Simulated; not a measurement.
Input (X2C-CCSD(T)/cc-pVTZ-DK):

Input:
```yaml
crystal:
  periodic: [false, false, false]
  atoms:
    - {symbol: C, position_ang: [2.39033040, 1.14952457, 0.79461830]}
    - {symbol: C, position_ang: [0.92222578, 0.73786732, 0.75372796]}
    - {symbol: C, position_ang: [0.58901700, -0.15114544, -0.46407880]}
    - {symbol: C, position_ang: [-0.84174108, -0.57016892, -0.53102604]}
    - {symbol: C, position_ang: [-1.30876483, -1.70185438, 0.31867951]}
    - {symbol: C, position_ang: [-1.85614011, 0.38684588, -1.05632593]}
    - {symbol: H, position_ang: [2.66484787, 1.71216044, -0.10102625]}
    - {symbol: H, position_ang: [3.04181334, 0.27371794, 0.84591013]}
    - {symbol: H, position_ang: [2.60637579, 1.77686638, 1.66157567]}
    - {symbol: H, position_ang: [0.28840671, 1.62890187, 0.72876955]}
    - {symbol: H, position_ang: [0.66302148, 0.19942930, 1.66980097]}
    - {symbol: H, position_ang: [1.23584200, -1.03506083, -0.42674530]}
    - {symbol: H, position_ang: [0.85967938, 0.40031813, -1.37166493]}
    - {symbol: H, position_ang: [-0.53636534, -2.46560224, 0.43562335]}
    - {symbol: H, position_ang: [-1.58350057, -1.37098738, 1.33390126]}
    - {symbol: H, position_ang: [-2.20128666, -2.17708663, -0.09804298]}
    - {symbol: H, position_ang: [-1.44774226, 1.01207251, -1.85375335]}
    - {symbol: H, position_ang: [-2.73714759, -0.13232342, -1.44412437]}
    - {symbol: H, position_ang: [-2.22350714, 1.07117970, -0.27379377]}
basis:
  gaussian:
    orbitals: cc-pVTZ-DK
magnetization: {spin_polarized: true, initial_magnetization: 1}
correlation: {method: ccsd_t, electrons: outside_noble_gas}
```

End of the output:

```
reference -6392.28992872 eV, -234.9123220306 hartree; 19, 18 occupied and 337, 338 virtual orbitals, 2025 factors
second order -28.04100445 eV of doubles, -0.00000000 eV of singles
coupled cluster: 71.32 GiB planned
cycle   1  -29.21498330 eV  change    -1.2e0 eV  update   1.0e-1
cycle   2  -29.90052961 eV  change   -6.9e-1 eV  update   2.9e-2
cycle   3  -30.01197836 eV  change   -1.1e-1 eV  update   1.3e-2
cycle   4  -30.00917829 eV  change    2.8e-3 eV  update   4.0e-3
cycle   5  -30.00909970 eV  change    7.9e-5 eV  update   1.9e-3
cycle   6  -30.00931844 eV  change   -2.2e-4 eV  update   6.6e-4
cycle   7  -30.00923414 eV  change    8.4e-5 eV  update   2.2e-4
cycle   8  -30.00926367 eV  change   -3.0e-5 eV  update   8.4e-5
cycle   9  -30.00926040 eV  change    3.3e-6 eV  update   2.8e-5
perturbative correction -1.16630119 eV, -0.0428607783 hartree
Total energy: -6423.46549031 eV, -236.0580027877 hartree
Relativity: scalar
```

It need not be the lowest isomer of its formula.
